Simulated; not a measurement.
Results of a calculation; reference values are marked as such.
Question: The table gives one normalised radial function P(r) = r R(r) of Bk70+ in [Ar] 3d9 (r in bohr). Level of theory: scalar-relativistic Kohn-Sham, PBEsol, spin-polarised, spherical densities, point nucleus; open shells are filled with parallel spins first (spin-orbit coupling, left out, can overturn this in heavy ions) (a radial shooting solver on a logarithmic mesh with Libxc functionals).

r          P
0.001875  0.0007
0.002097  0.0010
0.002365  0.0014
0.002645  0.0018
0.002982  0.0025
0.003362  0.0034
0.003761  0.0046
0.00424   0.0063
0.004743  0.0084
0.005348  0.0114
0.006029  0.0156
0.006744  0.0208
0.007604  0.0283
0.008505  0.0375
0.009589  0.0508
0.01081   0.0685
0.01209   0.0902
0.01363   0.1206
0.01525   0.1575
0.0172    0.2085
0.01939   0.2741
0.02169   0.3515
0.02445   0.4551
0.02757   0.5835
0.03083   0.7286
0.03477   0.9135
0.03889   1.1143
0.04384   1.3583
0.04943   1.6276
0.05529   1.8939
0.06234   2.1820
0.06973   2.4373
0.07862   2.6748
0.08864   2.8500
0.09915   2.9354
0.1118    2.9241
0.125     2.8084
0.141     2.5738
0.159     2.2419
0.1778    1.8721
0.2005    1.4508
0.2242    1.0719
0.2528    0.7170
0.285     0.4380
0.3188    0.2522
0.3595    0.1249
0.4021    0.0576
0.4533    0.0219
0.5111    0.0070
0.5717    0.0021
0.6446    0.0005
0.721     0.0001
0.8129    0.0000

Which n and l does it have? It may be an empty orbital.

Answer: n = 3, l = 2: the number of nodes gives n - l - 1 = 0, the rise at small r (about r^(l+1), flatter next to the nucleus through relativity) gives l, and the extent must fit the shell. The curve is that of 3d up; the table hardly tells the two spins apart. 3d up: eigenvalue -8704.6 eV, 0 radial nodes, <r> = 0.124 bohr, 90 % of the charge inside 0.191 bohr.

Timing: the calculation behind this took 0.13 s of wall time on one thread (processor not recorded).
